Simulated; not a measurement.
A set of 12 reactions (group exchange), with CCSD(T)/CBS values in kJ/mol:

| reaction | ΔE |
| --- | --- |
| `BCC[SiH3]` + `FCCI` → `BCCI` + `FCC[SiH3]` | -5.6 |
| `O=C[SiH](O)CO` + `[SnH4]` → `O=C[SiH](O)[SnH3]` + CH₃OH | -21.2 |
| `O=C=N[SiH](F)Cl` + `CCF` → `C[C@H](F)[Si@H](F)Cl` + `N=C=O` | 121.6 |
| `C[CH](C)[Ga]([CH](C)C)[CH](C)C` + `CS(=O)(=O)O` → `C[CH](C)[Ga]([OH])[CH](C)C` + `CC(C)S(C)(=O)=O` | -110.3 |
| `C[CH2][Ga]([Cl])[Cl]` + `OCS` → `CCC(O)S` + `[Cl][GaH][Cl]` | 14.3 |
| `CCCCCC(C)C` + `CCC#CCCC` → `CCC#CCCCCC` + `CCCC(C)C` | 0.1 |
| `O[Si](O)(F)Cl` + BH₃ → `B[Si](O)(F)Cl` + H₂O | 126.8 |
| `[SiH3][SiH2][SiH3]` + `C[SiH2]Cl` → `[SiH3]C[SiH2]Cl` + `[SiH3][SiH3]` | 5.2 |
| `C[SiH2]O[SiH3]` + `FB1CC1` → `FB1CC1[SiH3]` + `C[SiH2]O` | 89.5 |
| `N=C[SiH2]O` + `C[SiH3]` → `C[SiH2][SiH2]C=N` + H₂O | 92.2 |
| `[SeH][Si]([SeH])([SeH])[SeH]` + `FC1C[SiH2]1` → `FC1([SeH])C[SiH2]1` + `[SeH][SiH]([SeH])[SeH]` | 96.3 |
| `O/C=[N]/[ZnH]` + `[OH][InH2]` → `[OH][InH][ZnH]` + `N=CO` | -45.1 |

Gas-phase electronic energies from the program, PBE0-D4/def2-TZVP geometries. CCSD(T)/CBS is the MP2 limit (def2-TZVPP, def2-QZVPP) plus CCSD(T) − MP2 in def2-TZVPP, frozen cores. This one scheme is used for every species. DFT in def2-TZVPP. B3LYP here is the variant with VWN-RPA as its local correlation; programs differ in this. def2 core potentials past Kr. For Ga, I, In, Se, Sn outer-core shells are correlated without core-valence functions, which leaves a few kJ/mol of doubt a bond. Scalar relativity is left out up to krypton. Each species was taken in one conformer, which may not be the lowest.

(1) Give the mean, mean absolute and largest difference (level minus CCSD(T)/CBS, kJ/mol) for: PBE0-D4, B3LYP-D4, ωB97M-V, B2PLYP, PBE, r2SCAN, B3LYP, HF/def2-TZVPP, CCSD/def2-TZVPP, CCSD(T)/def2-TZVPP, HF/def2-QZVPP, HF/CBS(def2), MP2/CBS(def2), CCSD/CBS(def2). (Best estimate.)

The largest T1 diagnostic in the set is 0.018, for `N=C=O` (customary mark 0.02).

CCSD(T)/CBS is a level of theory with its own doubt, and the functionals carry their triple-zeta basis error, so these figures describe this set and don't rank the functionals.

Answers

(1) The calculation gave: 
```json
{"level": "PBE0-D4", "mean": "-1.7", "mean absolute": "5.5", "largest": "-12.4"}
{"level": "B3LYP-D4", "mean": "0.7", "mean absolute": "1.7", "largest": "5.1"}
{"level": "ωB97M-V", "mean": "1.4", "mean absolute": "4.1", "largest": "12.6"}
{"level": "B2PLYP", "mean": "2.3", "mean absolute": "3.5", "largest": "11.7"}
{"level": "PBE", "mean": "-3.8", "mean absolute": "7.0", "largest": "-19.9"}
{"level": "r2SCAN", "mean": "0.9", "mean absolute": "2.8", "largest": "7.3"}
{"level": "B3LYP", "mean": "1.2", "mean absolute": "3.2", "largest": "11.5"}
{"level": "HF/def2-TZVPP", "mean": "6.5", "mean absolute": "12.2", "largest": "29.8"}
{"level": "CCSD/def2-TZVPP", "mean": "2.1", "mean absolute": "3.8", "largest": "7.7"}
{"level": "CCSD(T)/def2-TZVPP", "mean": "1.4", "mean absolute": "2.7", "largest": "8.0"}
{"level": "HF/def2-QZVPP", "mean": "6.9", "mean absolute": "12.6", "largest": "30.9"}
{"level": "HF/CBS(def2)", "mean": "7.0", "mean absolute": "12.6", "largest": "31.1"}
{"level": "MP2/CBS(def2)", "mean": "1.9", "mean absolute": "3.5", "largest": "5.9"}
{"level": "CCSD/CBS(def2)", "mean": "0.8", "mean absolute": "1.8", "largest": "4.2"}
```

Wall times of runs on species here (3 to 31 atoms): PBE0-D4/def2-TZVPP single point (47 runs), 0.2 to 12 s each on 2 to 11 threads, plus one NVIDIA H100 GPU for 8 of the runs; B97M-V/def2-TZVPP single point (36 runs), 0.55 to 19 s each on 2 to 11 threads, plus one NVIDIA H100 GPU for 7 of the runs; wB97M-V/def2-TZVPP single point (47 runs), 0.55 to 27 s each on 2 to 11 threads, plus one NVIDIA H100 GPU for 8 of the runs; MP2/def2-QZVPP single point (34 runs), 7 to 72 s each on 2 to 11 threads, plus one NVIDIA H100 GPU for 9 of the runs; PBE0-D4/def2-TZVP relaxation (47 runs), 0.8 s to 3.4 min each on 2 to 11 threads, plus one NVIDIA H100 GPU for 10 of the runs; PBE0-D4/def2-TZVP vibrational analysis (30 runs), 0.8 s to 6.1 min each on 2 to 4 threads, plus one NVIDIA H100 GPU for one of the runs. They ran on various AMD EPYC, Arm Neoverse and Intel Xeon processors (where recorded). Some hosts and some GPUs were shared, so the times are rough. The program was a development build.
